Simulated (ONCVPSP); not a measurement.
Ba (Z = 56): ONCV pseudisation with PBE, scalar-relativistic reference atom.

ONCVPSP 4.0.1 was run on this input:

```
# ATOM AND REFERENCE CONFIGURATION
# atsym  z   nc   nv     iexc    psfile
  Ba 56.00    9    3        4      upf
#
#   n    l    f
    1    0    2.00
    2    0    2.00
    2    1    6.00
    3    0    2.00
    3    1    6.00
    3    2   10.00
    4    0    2.00
    4    1    6.00
    4    2   10.00
    5    0    2.00
    5    1    6.00
    6    0    2.00
#
# PSEUDOPOTENTIAL AND OPTIMIZATION
# lmax
    3
#
#   l,   rc,      ep,       ncon, nbas, qcut
    0    2.45    0.00    4    8    6.10
    1    2.80    0.00    5   10    4.30
    2    2.35    0.03    5    9    4.00
    3    2.80    0.03    5   10    3.90
#
# LOCAL POTENTIAL
# lloc, lpopt,  rc(5),   dvloc0
    4    5    1.65    0.00
#
# VANDERBILT-KLEINMAN-BYLANDER PROJECTORs
# l, nproj, debl
    0    2    2.10
    1    2    2.70
    2    2    1.10
    3    3    2.50
#
# MODEL CORE CHARGE
# icmod, fcfact, rcfact
    1    0.70    0.00
#
# LOG DERIVATIVE ANALYSIS
# epsh1, epsh2, depsh
   -3.00    5.00    0.02
#
# OUTPUT GRID
# rlmax, drl
    6.00    0.01
#
# TEST CONFIGURATIONS
# ncnf
    4
# nvcnf
#   n    l    f
    3
    5    0    2.00
    5    1    6.00
    6    0    1.00
#
    3
    5    0    2.00
    5    1    6.00
    6    0    0.00
#
    3
    5    0    2.00
    5    1    6.00
    6    0    1.50
#
    4
    5    0    2.00
    5    1    6.00
    6    0    1.50
    5    2    0.50
#
```

Command:

```bash
oncvpsp.x < Ba.dat > Ba.out
```

Resulting log (shortened: citation, most of the input echo, consistency checks and plot data are left out):

```
ONCVPSP  (Optimized Norm-Conservinng Vanderbilt PSeudopotential)
scalar-relativistic version 4.0.1

#   n    l    f        energy (Ha)
    1    0    2.00    -1.3692926E+03
    2    0    2.00    -2.1642985E+02
    2    1    6.00    -1.9406844E+02
    3    0    2.00    -4.5685312E+01
    3    1    6.00    -3.8517490E+01
    3    2   10.00    -2.8110433E+01
    4    0    2.00    -8.9632007E+00
    4    1    6.00    -6.6515333E+00
    4    2   10.00    -3.2957254E+00
    5    0    2.00    -1.2375175E+00
    5    1    6.00    -6.8855370E-01
    6    0    2.00    -1.1870029E-01

Reference configufation results
  iterations    27
  all-electron total energy (Ha)   -8.13556470D+03

Begin loop to  construct optimized pseudo wave functions
and semi-local pseudopoentials for all angular momenta

Calculating optimized projector #   1

 for l=   0

    Fraction of norm inside rc  0.922289
    Optimizing pswf for qcut=   6.10 a_B^-1,  ecut=  18.58 Ha
    Residual kinetic energy error=  2.07D-08 Ha

    Energy error per electron        Cutoff
         Ha          eV             Ha
         0.01000     0.27211        7.85
         0.00100     0.02721       10.52
         0.00010     0.00272       12.66
         0.00001     0.00027       14.43

Calculating optimized projector #   2

 for l=   0

    Fraction of norm inside rc  0.050581
    Optimizing pswf for qcut=   6.10 a_B^-1,  ecut=  18.58 Ha
    Residual kinetic energy error=  3.78D-09 Ha

    Energy error per electron        Cutoff
         Ha          eV             Ha
         0.01000     0.27211        5.68
         0.00100     0.02721        9.10
         0.00010     0.00272       11.82
         0.00001     0.00027       13.90

   Wellstate for l =  1  n =  8
     eigenvalue =   2.0114
     asymptotic potential =   2.5114
     half-point radius =  5.2656

Calculating optimized projector #   1

 for l=   1

    Fraction of norm inside rc  0.898829
    Optimizing pswf for qcut=   4.30 a_B^-1,  ecut=   9.24 Ha
    Residual kinetic energy error=  1.97D-05 Ha

    Energy error per electron        Cutoff
         Ha          eV             Ha
         0.01000     0.27211        3.23
         0.00100     0.02721        4.19
         0.00010     0.00272        7.23
         0.00001     0.00027       17.66

Calculating optimized projector #   2

 for l=   1

    Fraction of norm inside rc  0.178688
    Optimizing pswf for qcut=   4.30 a_B^-1,  ecut=   9.24 Ha
    Residual kinetic energy error=  3.40D-04 Ha

    Energy error per electron        Cutoff
         Ha          eV             Ha
         0.01000     0.27211        4.19
         0.00100     0.02721        6.95
         0.00010     0.00272       20.52
         0.00001     0.00027       50.11

WARNING wellstate: moderately localized bound state found for n= 5 l=  2
WARNING scattering state with energy  0.05000000
WARNING will be used for the first projector

   Wellstate for l =  2  n =  6
     eigenvalue =   0.0500
     asymptotic potential =   0.5500
     half-point radius = 23.3819

   Wellstate for l =  2  n =  6
     eigenvalue =   1.1500
     asymptotic potential =   1.6500
     half-point radius =  3.7285

Calculating optimized projector #   1

 for l=   2

    Fraction of norm inside rc  0.057676
    Optimizing pswf for qcut=   3.99 a_B^-1,  ecut=   7.98 Ha
    Residual kinetic energy error=  6.12D-06 Ha

    Energy error per electron        Cutoff
         Ha          eV             Ha
         0.01000     0.27211        2.45
         0.00100     0.02721        4.04
         0.00010     0.00272        5.34
         0.00001     0.00027        7.30

Calculating optimized projector #   2

 for l=   2

    Fraction of norm inside rc  0.274702
    Optimizing pswf for qcut=   3.99 a_B^-1,  ecut=   7.98 Ha
    Residual kinetic energy error=  3.93D-04 Ha

    Energy error per electron        Cutoff
         Ha          eV             Ha
         0.01000     0.27211        4.80
         0.00100     0.02721        6.03
         0.00010     0.00272       54.87
         0.00001     0.00027       67.30

   Wellstate for l =  3  n =  4
     eigenvalue =   0.0300
     asymptotic potential =   0.5300
     half-point radius = 68.5037

   Wellstate for l =  3  n =  7
     eigenvalue =   2.5300
     asymptotic potential =   3.0300
     half-point radius =  4.7211

   Wellstate for l =  3  n =  9
     eigenvalue =   5.0300
     asymptotic potential =   5.5300
     half-point radius =  4.9472

Calculating optimized projector #   1

 for l=   3

    Fraction of norm inside rc  0.006183
    Optimizing pswf for qcut=   3.90 a_B^-1,  ecut=   7.59 Ha
    Residual kinetic energy error=  8.11D-04 Ha

    Energy error per electron        Cutoff
         Ha          eV             Ha
         0.01000     0.27211        3.32
         0.00100     0.02721        7.31
         0.00010     0.00272       34.24
         0.00001     0.00027       53.57

Calculating optimized projector #   2

 for l=   3

    Fraction of norm inside rc  0.228043
    Optimizing pswf for qcut=   3.90 a_B^-1,  ecut=   7.59 Ha
    Residual kinetic energy error=  1.17D+00 Ha

    Energy error per electron        Cutoff
         Ha          eV             Ha
         0.01000     0.27211       59.35
         0.00100     0.02721       67.08
         0.00010     0.00272       72.09
         0.00001     0.00027       90.35

Calculating optimized projector #   3

 for l=   3

    Fraction of norm inside rc  0.170160
    Optimizing pswf for qcut=   3.90 a_B^-1,  ecut=   7.59 Ha
    Residual kinetic energy error=  1.88D+00 Ha

    Energy error per electron        Cutoff
         Ha          eV             Ha
         0.01000     0.27211       33.80
         0.00100     0.02721       71.85
         0.00010     0.00272       79.53
         0.00001     0.00027       84.57

Construct Vanderbilt / Kleinmman-Bylander projectors

B matrix Hermiticity error, ll=   0
   1   2    6.2986E-05

  Orthonormal projector coefficients  6.8737E+00  7.5582E-01

B matrix Hermiticity error, ll=   1
   1   2    1.7198E-04

  Orthonormal projector coefficients  4.4106E+00  7.1597E-01

B matrix Hermiticity error, ll=   2
   1   2   -3.3973E-05

  Orthonormal projector coefficients  2.8429E+00  5.8483E-01

B matrix Hermiticity error, ll=   3
   1   2    1.3575E-05
   1   3    2.5522E-05
   2   3   -1.4328E-04

  Orthonormal projector coefficients -8.7611E+00 -5.2336E+00 -2.2263E+00

Model core correction analysis
  based on d2Exc/dn_idn_j

d2excae - all-electron derivatives

   -2.580306D-02   -2.214502D-02   -1.195671D-03
   -2.221936D-02   -2.183394D-02   -9.708863D-04
   -1.451241D-03   -1.442215D-03   -2.573145D-04

d2excps - pseudofunction derivatives with no core correction

   -3.230342D-02   -2.605765D-02   -1.821627D-03
   -2.613390D-02   -2.357666D-02   -1.436897D-03
   -2.080951D-03   -1.914929D-03   -3.188248D-04

rms 2nd derivative error    2.927964E-03

Polynomial model core charge

d2excps - pseudofunction derivatives with core correction

   -2.507805D-02   -2.149756D-02   -1.112835D-03
   -2.157196D-02   -2.073766D-02   -9.701243D-04
   -1.368372D-03   -1.441436D-03   -2.510010D-04

rms 2nd derivative error    5.353709E-04

Pseudoatom total energy  -25.880612

Diagnostic tests using Vanderbilt-Kleinman-Bylander pseudopotentials
  1 or more projectors used as specified by nproj input data

   l    rcore       rmatch      e in        delta e   norm test  slope test

   0   2.4601048   2.5347989  -1.2375175   0.0000000   1.0000877   1.0000860
   0   2.4601048   2.5347989  -0.1187003   0.0000009   1.0000214   1.0000183

   1   2.8061390   2.8913395  -0.6885537  -0.0000004   1.0000449   1.0000468
   1   2.8061390   2.8913395   2.0114463   0.0000091   1.0001314   1.0001314

   2   2.3592162   2.4308471   0.0500000   0.0000023   1.0000779   1.0000779
   2   2.3592162   2.4308471   1.1500000   0.0000005   1.0001811   1.0001811

   3   2.8061390   2.8913395   0.0300000   0.0000000   0.9999102   0.9999102
   3   2.8061390   2.8913395   2.5300000   0.0000082   1.0001858   1.0001858
   3   2.8061390   2.8913395   5.0300000   0.0000093   1.0001029   1.0001029

 Testing for bound ghosts
   n   l    E NL Schr. Eq   E Basis Diag.   E Cutoff

   1   0       -1.237517       -1.237517     43.64
   2   0       -0.118699       -0.089665     43.64

   2   1       -0.688554       -0.688552     63.68

   3   2       -0.074185       -0.061639     79.48

 Testing for highly-localized positive-energy ghosts
       l    <radius>/rc     E Basis Diag.   E Cutoff

       0        0.278142        2.226186     43.64  WARNING - GHOST(+)

       3        0.785604        0.062798     93.84  WARNING - GHOST(+)

Test configuration 0

   n   l     f        eae           eps        diff
   1   0  2.0000-1369.29264064
   2   0  2.0000 -216.42985192
   2   1  6.0000 -194.06843521
   3   0  2.0000  -45.68531165
   3   1  6.0000  -38.51749017
   3   2 10.0000  -28.11043303
   4   0  2.0000   -8.96320065
   4   1  6.0000   -6.65153335
   4   2 10.0000   -3.29572544
   5   0  2.0000   -1.23751751   -1.23751748    3.18D-08
   5   1  6.0000   -0.68855370   -0.68855406   -3.57D-07
   6   0  2.0000   -0.11870029   -0.11869935    9.48D-07

    Total energies and differences
      AE_ref= -8.13556470D+03  AE_tst= -8.13556470D+03  dif=  0.00D+00
      PS_ref= -2.58806122D+01  PS_tst= -2.58806122D+01  dif=  4.97D-14
      PSP excitation error= -4.97D-14

Test configuration 1

   n   l     f        eae           eps        diff
   1   0  2.0000-1369.50398918
   2   0  2.0000 -216.64096746
   2   1  6.0000 -194.27955283
   3   0  2.0000  -45.89629567
   3   1  6.0000  -38.72847327
   3   2 10.0000  -28.32143240
   4   0  2.0000   -9.17372085
   4   1  6.0000   -6.86197691
   4   2 10.0000   -3.50598332
   5   0  2.0000   -1.44575548   -1.44575604   -5.61D-07
   5   1  6.0000   -0.89524465   -0.89524000    4.65D-06
   6   0  1.0000   -0.27872394   -0.27872342    5.20D-07

    Total energies and differences
      AE_ref= -8.13556470D+03  AE_tst= -8.13536764D+03  dif=  1.97D-01
      PS_ref= -2.58806122D+01  PS_tst= -2.56835320D+01  dif=  1.97D-01
      PSP excitation error= -2.14D-05

Test configuration 2

   n   l     f        eae           eps        diff
   1   0  2.0000-1369.75439333
   2   0  2.0000 -216.89093282
   2   1  6.0000 -194.52951872
   3   0  2.0000  -46.14601288
   3   1  6.0000  -38.97818831
   3   2 10.0000  -28.57117975
   4   0  2.0000   -9.42254091
   4   1  6.0000   -7.11064805
   4   2 10.0000   -3.75430092
   5   0  2.0000   -1.68980461   -1.68979863    5.98D-06
   5   1  6.0000   -1.13581909   -1.13578702    3.21D-05

    Total energies and differences
      AE_ref= -8.13556470D+03  AE_tst= -8.13500083D+03  dif=  5.64D-01
      PS_ref= -2.58806122D+01  PS_tst= -2.53166846D+01  dif=  5.64D-01
      PSP excitation error= -6.20D-05

Test configuration 3

   n   l     f        eae           eps        diff
   1   0  2.0000-1369.39297433
   2   0  2.0000 -216.53009471
   2   1  6.0000 -194.16867885
   3   0  2.0000  -45.78550340
   3   1  6.0000  -38.61768157
   3   2 10.0000  -28.21063070
   4   0  2.0000   -9.06321213
   4   1  6.0000   -6.75151500
   4   2 10.0000   -3.39563435
   5   0  2.0000   -1.33665232   -1.33665256   -2.39D-07
   5   1  6.0000   -0.78710384   -0.78710289    9.48D-07
   6   0  1.5000   -0.19627931   -0.19627841    8.95D-07

    Total energies and differences
      AE_ref= -8.13556470D+03  AE_tst= -8.13548619D+03  dif=  7.85D-02
      PS_ref= -2.58806122D+01  PS_tst= -2.58020959D+01  dif=  7.85D-02
      PSP excitation error= -8.23D-06

Test configuration 4

   n   l     f        eae           eps        diff
   1   0  2.0000-1369.26775894
   2   0  2.0000 -216.40354854
   2   1  6.0000 -194.04221254
   3   0  2.0000  -45.65923281
   3   1  6.0000  -38.49141397
   3   2 10.0000  -28.08425490
   4   0  2.0000   -8.93733610
   4   1  6.0000   -6.62565088
   4   2 10.0000   -3.26971169
   5   0  2.0000   -1.21235776   -1.21281282   -4.55D-04
   5   1  6.0000   -0.66555253   -0.66577172   -2.19D-04
   6   0  1.5000   -0.10987900   -0.10990493   -2.59D-05
   5   2  0.5000   -0.06068021   -0.06059902    8.12D-05

    Total energies and differences
      AE_ref= -8.13556470D+03  AE_tst= -8.13554126D+03  dif=  2.34D-02
      PS_ref= -2.58806122D+01  PS_tst= -2.58571091D+01  dif=  2.35D-02
      PSP excitation error= -6.53D-05
```

The run took about 5.6 s on one core of a shared server CPU.
